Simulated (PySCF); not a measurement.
**Excitation energy of Po(2+) by level of theory**

Po(2+) [Xe] 4f14 5d10 6s2 6p2 (3P) → Po(2+) [Xe] 4f14 5d10 6s1 6p2 6d1 (high-spin determinant), as a difference of total energies. Computed with PySCF 2.14 in aug-cc-pwCVDZ-PP with ECP60MDF (6s5p4d1f, 48 functions), with scalar relativity through the core potential. Correlated levels: valence: 5s2 5p6 5d10 frozen; valence and next inner shell: nothing frozen outside the core potential. The calculations carry no spin-orbit coupling.

```
                                method  excitation energy (eV)
                                   UHF                  21.545
                                   LDA                  23.693
                                   PBE                  23.234
                                  PBE0                  23.052
                               wB97M-V                  23.076
                         MP2 (valence)                  22.198
                     SCS-MP2 (valence)                  22.430
    MP2 (valence and next inner shell)                  23.522
SCS-MP2 (valence and next inner shell)                  23.501
```

Question: Estimate what B3LYP gives.

Answer: 23.398 eV, closest to SCS-MP2 (valence and next inner shell) among the rows shown.

Question: Estimate what HSE06 gives.

Answer: 23.067 eV, closest to wB97M-V among the rows shown.

Spin-orbit coupling is strong in these open shells (close to jj coupling). The scalar numbers leave it out and a first-order estimate fails, so it can dominate the gap to the real levels.

The promoted electron is Rydberg-like, and one or two diffuse shells describe it only roughly, which tends to raise the upper state.

One determinant can mix LS terms or lose the atom's symmetry, so its energy needn't be that of a pure term.
